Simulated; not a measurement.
Species: the rutherfordium ion Rf4+. Configuration: [Rn] 5f14.

Calculated with a radial shooting solver on a logarithmic mesh with Libxc functionals: Dirac Kohn-Sham, B86b exchange with PBE correlation, spin-unpolarised, spherical densities, point nucleus.

Energy parts (eV):
part                       energy
total                 -1055214.64
kinetic                1416193.09
electron-nucleus      -2836156.09
Hartree                 381295.26
exchange-correlation    -16546.91

Orbitals (lengths in bohr, moments of r in powers of bohr):
[
 {"orbital": "1s1/2", "occ.": "2", "eigenvalue (eV)": "-157835.3", "<r^2>": "0.0001798", "small-component weight": "1.72e-01"},
 {"orbital": "2s1/2", "occ.": "2", "eigenvalue (eV)": "-30994.83", "<r^2>": "0.002595", "small-component weight": "4.17e-02"},
 {"orbital": "2p1/2", "occ.": "2", "eigenvalue (eV)": "-29971.15", "<r^2>": "0.001733", "small-component weight": "4.18e-02"},
 {"orbital": "2p3/2", "occ.": "4", "eigenvalue (eV)": "-22759.55", "<r^2>": "0.002888", "small-component weight": "3.32e-02"},
 {"orbital": "3s1/2", "occ.": "2", "eigenvalue (eV)": "-8144.486", "<r^2>": "0.01696", "small-component weight": "1.45e-02"},
 {"orbital": "3p1/2", "occ.": "2", "eigenvalue (eV)": "-7685.646", "<r^2>": "0.01505", "small-component weight": "1.45e-02"},
 {"orbital": "3p3/2", "occ.": "4", "eigenvalue (eV)": "-5971.026", "<r^2>": "0.02106", "small-component weight": "1.19e-02"},
 {"orbital": "3d3/2", "occ.": "4", "eigenvalue (eV)": "-5294.046", "<r^2>": "0.01555", "small-component weight": "1.18e-02"},
 {"orbital": "3d5/2", "occ.": "6", "eigenvalue (eV)": "-4976.654", "<r^2>": "0.01710", "small-component weight": "1.12e-02"},
 {"orbital": "4s1/2", "occ.": "2", "eigenvalue (eV)": "-2247.195", "<r^2>": "0.07692", "small-component weight": "5.51e-03"},
 {"orbital": "4p1/2", "occ.": "2", "eigenvalue (eV)": "-2034.558", "<r^2>": "0.07565", "small-component weight": "5.40e-03"},
 {"orbital": "4p3/2", "occ.": "4", "eigenvalue (eV)": "-1560.970", "<r^2>": "0.1007", "small-component weight": "4.42e-03"},
 {"orbital": "4d3/2", "occ.": "4", "eigenvalue (eV)": "-1239.389", "<r^2>": "0.09711", "small-component weight": "4.20e-03"},
 {"orbital": "4d5/2", "occ.": "6", "eigenvalue (eV)": "-1157.738", "<r^2>": "0.1045", "small-component weight": "3.98e-03"},
 {"orbital": "4f5/2", "occ.": "6", "eigenvalue (eV)": "-734.1389", "<r^2>": "0.09259", "small-component weight": "3.63e-03"},
 {"orbital": "4f7/2", "occ.": "8", "eigenvalue (eV)": "-710.9412", "<r^2>": "0.09595", "small-component weight": "3.54e-03"},
 {"orbital": "5s1/2", "occ.": "2", "eigenvalue (eV)": "-561.4827", "<r^2>": "0.3084", "small-component weight": "1.97e-03"},
 {"orbital": "5p1/2", "occ.": "2", "eigenvalue (eV)": "-472.1705", "<r^2>": "0.3266", "small-component weight": "1.86e-03"},
 {"orbital": "5p3/2", "occ.": "4", "eigenvalue (eV)": "-345.3739", "<r^2>": "0.4351", "small-component weight": "1.47e-03"},
 {"orbital": "5d3/2", "occ.": "4", "eigenvalue (eV)": "-218.2233", "<r^2>": "0.5148", "small-component weight": "1.24e-03"},
 {"orbital": "5d5/2", "occ.": "6", "eigenvalue (eV)": "-199.7773", "<r^2>": "0.5579", "small-component weight": "1.16e-03"},
 {"orbital": "6s1/2", "occ.": "2", "eigenvalue (eV)": "-115.7301", "<r^2>": "1.443", "small-component weight": "4.98e-04"},
 {"orbital": "6p1/2", "occ.": "2", "eigenvalue (eV)": "-87.9313", "<r^2>": "1.744", "small-component weight": "4.10e-04"},
 {"orbital": "6p3/2", "occ.": "4", "eigenvalue (eV)": "-66.7120", "<r^2>": "2.492", "small-component weight": "2.84e-04"},
 {"orbital": "5f5/2", "occ.": "6", "eigenvalue (eV)": "-57.4196", "<r^2>": "1.009", "small-component weight": "6.97e-04"},
 {"orbital": "5f7/2", "occ.": "8", "eigenvalue (eV)": "-54.4088", "<r^2>": "1.071", "small-component weight": "6.63e-04"}
]

The highest occupied level is 5f7/2 at -54.409 eV. The density falls to 0.001 e/bohr^3 at r = 3.07 bohr.

Run on one thread of a shared host, so times are rough (Arm Neoverse V2): 0.21 s of CPU time, 0.21 s wall, 15 iterations on 2516 mesh points.
